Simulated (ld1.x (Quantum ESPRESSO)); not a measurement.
## Plane-wave convergence, TM potential for americium (Am)

ld1.x (Quantum ESPRESSO) 7.5 input, shortened:

```
&input
   title='Am', zed=95., rel=1, dft='PBE', iswitch=3,
   config='[Rn] 5f7 6d0 7s2 7p0'
 /
 &inputp
   pseudotype=2, tm=.true., lloc=0,
   nlcc=.true., new_core_ps=.true., rcore=1.00
 /
4
6P  2  1   6.00   0.00  2.15  2.15  0.0
6D  3  2   0.00   0.00  1.05  1.05  0.0
5F  4  3   7.00   0.00  1.40  1.40  0.0
6S  1  0   2.00   0.00  1.30  1.30  0.0
 &test
   configts(1)='5f7 6s2 6p6 6d0 7s2 7p0'
 /
```

Occupied shells without a wave of their own: 7s. They enter only through the test configuration that unscreens the potential, and ld1.x also counts them in the model core charge.

The pseudo-atom Hamiltonian at the reference potential is diagonalised in spherical Bessel functions j_l(qr) that vanish at 20 bohr, with q² up to the cutoff. All-electron valence levels (Ry): 6p -1.6801, 7p -0.0688, 6d -0.0864, 5f -0.1859, 6s -3.7355, 7s -0.2849.

Q: How do the lowest levels (Ry) of each channel move with the cutoff, and are there ghosts?

A:

```
cutoff (Ry)     p #1     p #2     d #1    d #2     f #1     s #1     s #2    s #3  Σ f·Δε (mRy)
          8  -1.6379  -0.0667  -0.3927  0.0407   0.0956  -3.0161  -0.2125  0.0138        3816.6
         21  -1.6751  -0.0692  -0.5768  0.0370   0.0955  -3.6696  -0.2814  0.0021        2148.6
         40  -1.6796  -0.0696  -0.6259  0.0362   0.0955  -3.7026  -0.2858  0.0014        2046.2
         70  -1.6801  -0.0696  -0.6351  0.0361   0.0364  -3.7326  -0.2892  0.0009        1563.0
        110  -1.6801  -0.0696  -0.6373  0.0361  -0.1808  -3.7352  -0.2894  0.0009          36.6
        200  -1.6801  -0.0696  -0.6374  0.0361  -0.1859  -3.7356  -0.2894  0.0009           0.3
        400  -1.6801  -0.0696  -0.6374  0.0361  -0.1859  -3.7356  -0.2894  0.0009           0.0
```

Result: ghost state, extra bound levels that the all-electron valence spectrum of the same l lacks: d at -8.7 eV (a true bound ghost makes a file unfit for plane-wave use); 10 mRy is reached at 140 Ry and 1 mRy at 160 Ry.

Note: ghost state, extra bound levels that the all-electron valence spectrum of the same l lacks: d at -8.7 eV. A true bound ghost makes a file unfit for plane-wave use. ld1.x takes every shell without a wave as core, so the model core holds the 7s electrons as well and exchange and correlation see them twice. This cancels in the reference configuration, but the file is broken for other ones, and its errors say nothing about a proper core correction. Its largest configuration-test error is -932 meV.

Timing: the run behind this took 3.3 s of wall time on one thread (processor not recorded).
